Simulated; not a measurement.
Gas-phase electronic energies from the program, PBE0-D4/def2-TZVP geometries. CCSD(T)/CBS is the MP2 limit (def2-TZVPP, def2-QZVPP) plus CCSD(T) − MP2 in def2-TZVPP, frozen cores. Functionals use def2-TZVPP. B3LYP here is the variant with VWN-RPA as its local correlation; programs differ in this. Each species was taken in one conformer, which may not be the lowest.

`F[SiH]([SiH3])[SiH2]Cl` + `C=CCN` → `C=CCN[SiH2]Cl` + `F[SiH2][SiH3]`  (cleavage of the Si–Si bond)

`F[SiH]([SiH3])[SiH2]Cl`:

```xyz
11

F     0.308   -0.572    2.291
Si   -0.084    0.263    0.968
Si   -1.713   -0.897   -0.258
Si    1.831    0.616   -0.339
Cl    1.124    1.584   -2.024
H    -0.608    1.586    1.406
H    -2.867   -1.236    0.616
H    -1.136   -2.148   -0.816
H    -2.174   -0.028   -1.372
H     2.469   -0.652   -0.771
H     2.852    1.485    0.299
```

`C=CCN`:

Cartesian coordinates in Å:
```
C -0.908 -0.462 -1.557
C -0.630 0.211 -0.452
C 0.683 0.188 0.257
N 0.515 -0.207 1.652
H -1.877 -0.390 -2.039
H -0.174 -1.112 -2.023
H -1.395 0.849 -0.011
H 1.155 1.179 0.142
H 1.343 -0.535 -0.231
H 1.401 -0.156 2.139
H -0.113 0.435 2.123
```

`C=CCN[SiH2]Cl`:

Z-matrix (Å, degrees):
```
C
C 1 1.496
N 1 1.444 2 114.2
H 1 1.100 2 108.6 3 125.2
H 1 1.098 2 108.6 3 -121.1
C 2 1.324 1 125.6 3 6.2
H 2 1.088 1 114.7 3 -173.4
Si 3 1.697 1 124.4 2 -139.8
H 3 1.009 1 113.4 2 62.0
H 6 1.083 2 121.2 1 -179.7
H 6 1.084 2 121.3 1 1.2
Cl 8 2.073 3 114.6 1 -71.5
H 8 1.479 3 108.2 1 170.0
H 8 1.479 3 108.8 1 45.9
```

`F[SiH2][SiH3]`:

Z-matrix (Å, degrees):
```
Si
Si 1 2.343
F 1 1.607 2 109.8
H 1 1.486 2 111.3 3 -119.2
H 1 1.486 2 111.3 3 119.2
H 2 1.489 1 108.2 3 179.8
H 2 1.487 1 110.7 3 60.5
H 2 1.487 1 110.7 3 -60.8
```

```csv
level,ΔE (kJ/mol),difference from CCSD(T)/CBS
PBE-D4,-61.6,17.2
r2SCAN-D4,-75.8,3.0
PBE0-D4,-67.4,11.4
B3LYP-D4,-77.6,1.2
ωB97X-V,-77.6,1.2
ωB97M-V,-83.3,-4.5
B2PLYP,-82.7,-3.9
PBE,-61.5,17.3
r2SCAN,-75.5,3.3
PBE0,-67.6,11.2
B3LYP,-77.9,0.9
HF/def2-TZVPP,-91.5,-12.7
MP2/def2-TZVPP,-88.9,-10.1
SCS-MP2/def2-TZVPP,-88.7,-9.9
CCSD/def2-TZVPP,-82.0,-3.2
CCSD(T)/def2-TZVPP,-80.6,-1.8
HF/def2-QZVPP,-92.5,-13.7
MP2/def2-QZVPP,-88.2,-9.4
SCS-MP2/def2-QZVPP,-88.0,-9.2
HF/CBS(def2),-92.7,-13.9
MP2/CBS(def2),-87.0,-8.2
CCSD/CBS(def2),-80.2,-1.4
CCSD(T)/CBS,-78.8,0
```

Largest T1 diagnostic among the species: 0.012.

From PBE to PBE0 (25 % exact exchange), in def2-TZVPP and without D4, ΔE moves by −6.1 kJ/mol.

CCSD(T)/CBS has its own doubt, a few kJ/mol and more with outer-core shells, so smaller differences from it don't rank the levels.

Wall-clock times of runs on species here (8 to 14 atoms): PBE-D4/def2-TZVPP single point (4 runs), 1.4 to 23 s each on 2 to 4 threads, plus one NVIDIA H100 GPU for one of the runs; B97M-V/def2-TZVPP single point (2 runs), 4.1 to 6 s each on 2 threads; MP2/def2-QZVPP single point (4 runs), 8.5 to 29 s each on 2 to 4 threads, plus one NVIDIA H100 GPU for one of the runs; PBE0-D4/def2-TZVP vibrational analysis (2 runs), 40 to 86 s each on 2 threads. They ran on AMD EPYC 7R13 or Arm Neoverse V1 (where recorded). Some hosts and some GPUs were shared with other jobs. The program was a development build.
